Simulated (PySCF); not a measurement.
A geometry optimisation, step by step.

Compound: C4H2F5N.
Bonds: F1–C2, C2–F3, C2–F4, C2–C5, C5–F6, C5–F7, C5–C8, C8–N9 (double), N9–C10, C8–C10. Hydrogens: H11, H12 on C10.

Computed by this run: PySCF, PBE0-D3(BJ)/def2-SVP geometry optimisation, gas phase; density fitting, grid level 1; the optimiser is geomeTRIC in internal coordinates, started from a GFN2-xTB structure with every atom displaced at random (about 0.01 Å). 14 of its 17 geometries are shown. The frame can shift and turn from step to step; on so coarse a grid that alone can change the energy by a few meV, and forces under 0.02 eV/Å are noise.

Step 0: E = -19218.7379 eV, largest atomic force 2.326 eV/Å
```
atom  x, y, z in Å  |  force x, y, z in eV/Å
F1      2.858   -0.549    0.151   -1.288   0.602  -0.287
C2      1.725    0.204    0.186    1.534  -0.111   0.169
F3      1.883    1.263   -0.608   -0.124  -0.549   0.107
F4      1.605    0.647    1.435   -0.408  -0.271  -0.268
C5      0.482   -0.620   -0.268    1.532  -0.205   0.242
F6      0.413   -1.730    0.494   -0.220   0.500  -0.034
F7      0.687   -1.024   -1.534   -0.158   0.254   0.037
C8     -0.740    0.187   -0.153   -2.297   0.087   0.355
N9     -1.243    1.336   -0.214    0.601  -0.134  -0.113
C10    -2.193    0.205    0.094    1.467  -0.076  -0.207
H11    -2.578    0.151    1.103   -0.145  -0.004   0.499
H12    -2.859   -0.100   -0.695   -0.493  -0.092  -0.499
```

Step 1: E = -19218.8305 eV, largest atomic force 0.649 eV/Å
```
atom  x, y, z in Å  |  force x, y, z in eV/Å
F1      2.718   -0.877   -0.050    0.342   0.264   0.223
C2      1.805    0.064    0.157   -0.480  -0.389  -0.198
F3      2.072    1.112   -0.598    0.009   0.092   0.037
F4      1.797    0.422    1.432    0.092  -0.020  -0.111
C5      0.452   -0.578   -0.236   -0.337  -0.004  -0.134
F6      0.306   -1.676    0.518    0.042  -0.122   0.055
F7      0.549   -0.951   -1.526    0.072  -0.087  -0.036
C8     -0.785    0.247   -0.101    0.453   0.258   0.190
N9     -1.166    1.434   -0.173   -0.060  -0.021   0.025
C10    -2.201    0.354    0.120   -0.131  -0.072  -0.086
H11    -2.609    0.320    1.137    0.002   0.026  -0.019
H12    -2.898    0.102   -0.690   -0.005   0.075   0.052
```

Step 2: E = -19218.8765 eV, largest atomic force 0.236 eV/Å
```
atom  x, y, z in Å  |  force x, y, z in eV/Å
F1      2.783   -0.790   -0.013   -0.124   0.003  -0.034
C2      1.771    0.055    0.145    0.177  -0.009   0.046
F3      1.985    1.124   -0.597   -0.077   0.077  -0.197
F4      1.726    0.428    1.414   -0.118  -0.032   0.202
C5      0.446   -0.633   -0.256    0.175  -0.075  -0.101
F6      0.316   -1.733    0.503   -0.035   0.054  -0.082
F7      0.557   -1.004   -1.546   -0.057  -0.043   0.113
C8     -0.765    0.223   -0.100    0.044   0.022   0.078
N9     -1.114    1.422   -0.149    0.015  -0.024   0.030
C10    -2.181    0.370    0.128   -0.018   0.005  -0.065
H11    -2.589    0.338    1.145    0.017   0.009   0.007
H12    -2.895    0.174   -0.681    0.002   0.012   0.004
```

Step 4: E = -19218.8839 eV, largest atomic force 0.041 eV/Å
```
atom  x, y, z in Å  |  force x, y, z in eV/Å
F1      2.789   -0.760   -0.010   -0.005  -0.003  -0.001
C2      1.760    0.058    0.146    0.020  -0.018  -0.015
F3      1.941    1.129   -0.609   -0.006   0.008   0.013
F4      1.693    0.428    1.418   -0.004   0.003  -0.012
C5      0.452   -0.653   -0.257    0.002  -0.006  -0.034
F6      0.319   -1.751    0.499    0.016   0.007   0.025
F7      0.555   -1.033   -1.543    0.004   0.007   0.018
C8     -0.753    0.212   -0.095   -0.037  -0.010   0.013
N9     -1.082    1.416   -0.124    0.010   0.003   0.025
C10    -2.169    0.379    0.123   -0.001   0.015  -0.031
H11    -2.583    0.336    1.138    0.001  -0.004   0.000
H12    -2.881    0.213   -0.694   -0.001  -0.003  -0.002
```

Step 5: E = -19218.8848 eV, largest atomic force 0.053 eV/Å
```
atom  x, y, z in Å  |  force x, y, z in eV/Å
F1      2.791   -0.758   -0.016    0.019  -0.030  -0.006
C2      1.763    0.059    0.144   -0.017   0.040   0.005
F3      1.940    1.131   -0.611   -0.014  -0.004  -0.006
F4      1.701    0.431    1.416   -0.010  -0.015  -0.010
C5      0.452   -0.655   -0.253   -0.023   0.046   0.008
F6      0.323   -1.749    0.509    0.011  -0.015   0.033
F7      0.552   -1.039   -1.536    0.005  -0.011  -0.027
C8     -0.755    0.210   -0.090    0.041  -0.017   0.007
N9     -1.080    1.416   -0.106    0.000   0.004   0.022
C10    -2.173    0.379    0.117   -0.009   0.005  -0.026
H11    -2.596    0.324    1.126   -0.003  -0.003  -0.004
H12    -2.877    0.225   -0.710    0.000   0.002   0.002
```

Step 6: E = -19218.8872 eV, largest atomic force 0.176 eV/Å
```
atom  x, y, z in Å  |  force x, y, z in eV/Å
F1      2.795   -0.749   -0.036    0.070  -0.080  -0.015
C2      1.767    0.063    0.138   -0.074   0.133   0.039
F3      1.928    1.134   -0.623   -0.029  -0.030  -0.021
F4      1.724    0.441    1.409   -0.018  -0.036  -0.028
C5      0.453   -0.661   -0.235   -0.080   0.125   0.095
F6      0.339   -1.744    0.544    0.007  -0.045   0.034
F7      0.539   -1.060   -1.512    0.008  -0.044  -0.102
C8     -0.759    0.201   -0.071    0.159  -0.010   0.010
N9     -1.069    1.411   -0.038   -0.026   0.001   0.015
C10    -2.181    0.380    0.095   -0.020  -0.013  -0.029
H11    -2.641    0.282    1.085    0.004  -0.009  -0.003
H12    -2.856    0.275   -0.763    0.000   0.009   0.006
```

Step 7: E = -19218.8900 eV, largest atomic force 0.278 eV/Å
```
atom  x, y, z in Å  |  force x, y, z in eV/Å
F1      2.801   -0.729   -0.074    0.101  -0.108  -0.019
C2      1.772    0.074    0.123   -0.117   0.199   0.070
F3      1.901    1.140   -0.653   -0.039  -0.052  -0.038
F4      1.765    0.467    1.391   -0.026  -0.053  -0.041
C5      0.455   -0.669   -0.201   -0.133   0.158   0.157
F6      0.368   -1.731    0.613    0.002  -0.056   0.032
F7      0.515   -1.102   -1.465    0.012  -0.069  -0.163
C8     -0.764    0.186   -0.034    0.277   0.032   0.001
N9     -1.058    1.393    0.098   -0.047  -0.003   0.010
C10    -2.191    0.381    0.053   -0.024  -0.059  -0.015
H11    -2.717    0.190    0.996   -0.010   0.003  -0.008
H12    -2.808    0.373   -0.854    0.004   0.009   0.014
```

Step 9: E = -19218.8947 eV, largest atomic force 0.130 eV/Å
```
atom  x, y, z in Å  |  force x, y, z in eV/Å
F1      2.809   -0.681   -0.131    0.008   0.005   0.012
C2      1.770    0.110    0.091    0.003  -0.005   0.005
F3      1.829    1.141   -0.739   -0.004  -0.010  -0.020
F4      1.820    0.550    1.338   -0.006   0.015   0.003
C5      0.460   -0.673   -0.133   -0.018  -0.046   0.023
F6      0.430   -1.693    0.741   -0.004   0.006  -0.028
F7      0.479   -1.175   -1.377   -0.005  -0.001  -0.011
C8     -0.763    0.162    0.040    0.061   0.114  -0.013
N9     -1.081    1.324    0.369   -0.017  -0.005   0.020
C10    -2.191    0.364   -0.019   -0.014  -0.093   0.002
H11    -2.832   -0.003    0.791   -0.008   0.019   0.000
H12    -2.686    0.547   -0.979    0.004   0.001   0.008
```

Step 10: E = -19218.8962 eV, largest atomic force 0.097 eV/Å
```
atom  x, y, z in Å  |  force x, y, z in eV/Å
F1      2.812   -0.677   -0.120   -0.033   0.046   0.021
C2      1.770    0.116    0.089    0.028  -0.067  -0.023
F3      1.832    1.138   -0.751    0.019   0.014  -0.008
F4      1.812    0.566    1.332    0.011   0.028   0.007
C5      0.462   -0.667   -0.137    0.035  -0.089  -0.018
F6      0.431   -1.691    0.733   -0.005   0.011  -0.022
F7      0.482   -1.165   -1.384   -0.021   0.031   0.048
C8     -0.759    0.167    0.041   -0.042   0.071  -0.008
N9     -1.090    1.327    0.367    0.009  -0.007   0.005
C10    -2.190    0.349   -0.011   -0.020  -0.031  -0.008
H11    -2.829   -0.012    0.803    0.018  -0.011   0.011
H12    -2.691    0.523   -0.971    0.000   0.004  -0.004
```

Step 11: E = -19218.8970 eV, largest atomic force 0.088 eV/Å
```
atom  x, y, z in Å  |  force x, y, z in eV/Å
F1      2.815   -0.671   -0.108   -0.036   0.037   0.010
C2      1.772    0.124    0.085    0.041  -0.073  -0.025
F3      1.838    1.135   -0.768    0.013   0.017   0.001
F4      1.808    0.589    1.323    0.004   0.028   0.009
C5      0.464   -0.660   -0.139    0.033  -0.068  -0.033
F6      0.433   -1.686    0.727    0.006   0.017  -0.010
F7      0.480   -1.154   -1.388   -0.010   0.031   0.051
C8     -0.758    0.172    0.042   -0.063   0.032  -0.025
N9     -1.102    1.328    0.367    0.017  -0.005   0.011
C10    -2.191    0.333   -0.004   -0.009  -0.010   0.010
H11    -2.818   -0.037    0.816    0.001  -0.002   0.004
H12    -2.700    0.500   -0.961    0.002  -0.003  -0.003
```

Step 12: E = -19218.8973 eV, largest atomic force 0.039 eV/Å
```
atom  x, y, z in Å  |  force x, y, z in eV/Å
F1      2.818   -0.663   -0.105   -0.015   0.013   0.004
C2      1.774    0.132    0.078    0.019  -0.027  -0.012
F3      1.840    1.135   -0.784    0.003   0.008  -0.001
F4      1.808    0.610    1.312    0.000   0.010   0.007
C5      0.466   -0.655   -0.139    0.009  -0.016  -0.015
F6      0.442   -1.681    0.727    0.007   0.006   0.001
F7      0.477   -1.149   -1.388    0.003   0.010   0.016
C8     -0.759    0.172    0.047   -0.035  -0.008  -0.015
N9     -1.112    1.321    0.383    0.009   0.002   0.004
C10    -2.193    0.321    0.001   -0.002   0.010   0.009
H11    -2.818   -0.061    0.817    0.003  -0.005   0.002
H12    -2.702    0.493   -0.955    0.000  -0.002   0.000
```

Step 14: E = -19218.8975 eV, largest atomic force 0.035 eV/Å
```
atom  x, y, z in Å  |  force x, y, z in eV/Å
F1      2.821   -0.647   -0.110    0.014  -0.012  -0.006
C2      1.774    0.142    0.067   -0.017   0.030   0.009
F3      1.835    1.140   -0.802   -0.004  -0.008   0.001
F4      1.805    0.632    1.297   -0.001  -0.007  -0.006
C5      0.470   -0.654   -0.144   -0.007   0.030   0.017
F6      0.458   -1.678    0.724    0.000  -0.009   0.004
F7      0.478   -1.147   -1.391    0.003  -0.009  -0.016
C8     -0.761    0.165    0.050    0.015  -0.020  -0.013
N9     -1.117    1.310    0.400   -0.006   0.000  -0.001
C10    -2.196    0.308    0.012    0.007   0.009   0.009
H11    -2.814   -0.085    0.828   -0.002  -0.001  -0.001
H12    -2.710    0.487   -0.940   -0.001  -0.001   0.003
```

Step 15: E = -19218.8976 eV, largest atomic force 0.039 eV/Å
```
atom  x, y, z in Å  |  force x, y, z in eV/Å
F1      2.823   -0.637   -0.115    0.015  -0.011  -0.006
C2      1.773    0.149    0.061   -0.020   0.032   0.012
F3      1.830    1.146   -0.809   -0.004  -0.007   0.001
F4      1.803    0.640    1.291    0.002  -0.011  -0.009
C5      0.472   -0.652   -0.148   -0.007   0.024   0.021
F6      0.467   -1.678    0.718   -0.002  -0.007   0.002
F7      0.480   -1.144   -1.396    0.001  -0.011  -0.018
C8     -0.762    0.161    0.049    0.021  -0.011  -0.006
N9     -1.118    1.306    0.400   -0.010  -0.003  -0.002
C10    -2.198    0.300    0.023    0.007   0.006   0.004
H11    -2.808   -0.093    0.844   -0.002  -0.001  -0.001
H12    -2.720    0.476   -0.925   -0.002  -0.001   0.002
```

Step 16: E = -19218.8978 eV, largest atomic force under 0.02 eV/Å
```
atom  x, y, z in Å  |  force x, y, z in eV/Å
F1      2.827   -0.615   -0.129    0.006  -0.001  -0.005
C2      1.771    0.163    0.049   -0.008   0.011   0.006
F3      1.816    1.158   -0.824   -0.002   0.001   0.002
F4      1.801    0.656    1.278    0.002  -0.005  -0.005
C5      0.476   -0.650   -0.155   -0.002  -0.003   0.013
F6      0.484   -1.676    0.711   -0.003   0.003  -0.004
F7      0.482   -1.141   -1.403   -0.001  -0.005  -0.007
C8     -0.763    0.153    0.051    0.014   0.009   0.007
N9     -1.123    1.295    0.407   -0.008  -0.004  -0.004
C10    -2.200    0.285    0.040    0.004  -0.002  -0.003
H11    -2.799   -0.113    0.867    0.000   0.000   0.001
H12    -2.733    0.458   -0.902   -0.001  -0.001   0.001
```

Question: Summarise the path.

Answer: The energy falls by 15.42 kJ/mol from step 0 to step 16; nine tenths of that is first reached at step 3. It falls at every step. The largest force goes from 2.326 to under 0.02 eV/Å. Among the bonds F1–C2 changes most, from 1.361 to 1.324 Å; the atoms move by 0.324 Å rms after alignment.

The cost below is that of the whole optimisation. The run took 4.3 min of wall time on one thread, Arm Neoverse N1 (aarch64), shared host with 64 logical CPUs at a one-minute load of 40, and the process peaked at 0.59 GiB of memory.
